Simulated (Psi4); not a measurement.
# MP2, SCS-MP2 and SOS-MP2 from spin components

System: pyrrole deprotonated at carbon C3, with its N–H kept (C₄H₄N, charge -1, singlet; not the N-deprotonated pyrrolide), at a GFN2-xTB geometry (a gas-phase anion, which may not be bound at this level). Level: MP2/6-31G in Psi4. Sums are taken with unrounded values, so a last digit can differ.

Psi4 was given this input:
```
memory 2 GB

molecule {
-1 1
  H    -0.02361208   -0.00903330    2.11033186
  N    -0.01195216    0.01503237    1.09704447
  C     0.01575145    1.13269334    0.24842767
  C    -0.02097855   -1.08973227    0.28483805
  C     0.02524534    0.80457479   -1.08776751
  C     0.00064455   -0.64671222   -1.00864412
  H     0.02635805    2.11162462    0.73353758
  H    -0.04212282   -2.08743635    0.71986259
  H    -0.00093481   -1.32532347   -1.86416783
}

set basis 6-31g

energy('mp2')
print_variables()
```

It gave an SCF energy of -208.024252 Eh, a same-spin correlation energy of -0.118279 Eh and an opposite-spin one of -0.347122 Eh.

**Question.** Work out the MP2, SCS-MP2 (6/5 and 1/3) and SOS-MP2 (1.3 and 0) correlation and total energies.

**Answer.** MP2: -0.347122 + (-0.118279) = -0.465401 Eh, total -208.489652 Eh, as the program printed. SCS-MP2: 1.2 × (-0.347122) + (-0.118279)/3 = -0.455972 Eh, total -208.480224 Eh. SOS-MP2: 1.3 × (-0.347122) = -0.451258 Eh, total -208.475510 Eh. Opposite spins carry 75 % of the MP2 correlation; same-spin pairs are already kept apart by exchange.
